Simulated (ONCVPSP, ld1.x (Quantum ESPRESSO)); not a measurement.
**Hardness and transferability of assorted potentials**

Generated with ld1.x 7.5 (TM, RRKJ, ultrasoft, PAW), atompaw 4.2 or ONCVPSP 4.0.1. The cutoff is in Ry: for ld1.x and atompaw files where the sum of valence levels is converged to 10 mRy in a Bessel basis, for ONCV files where the hardest occupied wave has 1 mHa per electron of residual kinetic energy. The error is the largest all-electron minus pseudo excitation energy over each file’s own test configurations (ionisations up to +4, promotions, holes and added fractions of an electron), all of which were solved. The labels leave out finer settings (local radius, basis sizes, second energies), which also bear on the numbers. Spin-polarised tests are not counted. The rows are a selection from randomly drawn settings: files with unsolved tests, undetermined cutoffs or missed reference levels are left out.

A true bound ghost makes a file unfit for plane-wave use even where its test errors are small: the radial tests pick states by their node count and pass the ghost by.

```tsv
element	potential	cutoff (Ry)	largest error (meV)	bound ghosts
Cl	ONCV, LDA (Perdew-Zunger), scalar-relativistic, rc 1.35/1.45 (sp), local smoothed, core correction yes, reference 3s2 3p5, qcut 5/6, projectors 2/2	54	-197	none
Rb	ONCV, PBEsol, fully relativistic, rc 2.65/1.90/2.80 (spd), local smoothed, core correction yes, reference 4s2 4p6 5s1, qcut 4.7/6.6/3.5, projectors 3/3/1	27	-2.7	none
Cs	ONCV, PBE, scalar-relativistic, rc 3.25/3.55/3.40 (spd), local smoothed, core correction yes, reference 5s2 5p6 6s0.5 6p0.5, qcut 2.8/4.9/3.1, projectors 2/2/2	8	-0.8	none
Ce	ONCV, LDA (Perdew-Wang 92), scalar-relativistic, rc 2.05/2.80/3.25/1.60 (spdf), local smoothed, core correction yes, reference 4f1 5s2 5p6 5d1 6s1, qcut 5.2/4.3/5.4/9.8, projectors 3/1/2/2	87	+92	none
Pt	ONCV, LDA (Perdew-Wang 92), scalar-relativistic, rc 1.50/1.40/1.35/0.60 (spdf), local smoothed, core correction no, reference 4f14 5s2 5p6 5d9 6s1, qcut 7.5/10.2/7.2/27.7, projectors 2/2/1/2	678	-14	s, p, d
Hg	RRKJ, LDA (PZ), fully relativistic, rc 2.40/1.70/1.80 (spd), local smoothed, core correction no, reference 5p6 5d10 6s2 6p0	45	-307	s
Np	ONCV, LDA (Perdew-Zunger), scalar-relativistic, rc 2.45/3.15/3.00/1.95 (spdf), local f, core correction no, reference 5f4 6s2 6p6 6d1 7s1.75 7p0.25, qcut 4.5/3.7/3/7.3, projectors 2/2/2/0	53	-13	none
```

Problem. Fill in the row for Pt: ONCV, LDA (Perdew-Zunger), scalar-relativistic, rc 1.55/1.85/2.30/0.80 (spdf), local smoothed, core correction yes, reference 4f13 5s2 5p6 5d10 6s1, qcut 7/7.8/6.9/19.2, projectors 2/2/2/2.

Solution. cutoff 348 Ry, largest error -370 meV, bound ghosts: s, p, d.

Problem. Fill in the row for Dy: ONCV, PBE, scalar-relativistic, rc 2.35/2.50/2.85 (spd), local smoothed, core correction yes, reference 5s2 5p6 5d1 6s1 6p1, qcut 4.9/5.1/5.5, projectors 2/2/2.

Solution. cutoff 18 Ry, largest error -113 meV, bound ghosts: none.

Problem. Fill in the row for Zr: ONCV, revPBE, scalar-relativistic, rc 1.55/2.10/2.65 (spd), local smoothed, core correction no, reference 4s2 4p6 4d2 5s1, qcut 7.4/7.8/6.6, projectors 2/3/2.

Solution. cutoff 42 Ry, largest error -27 meV, bound ghosts: none.

Run times: 10 timed runs behind this took 2.2 to 11 s of wall time each (median 6.3 s), on one thread (processor not recorded).
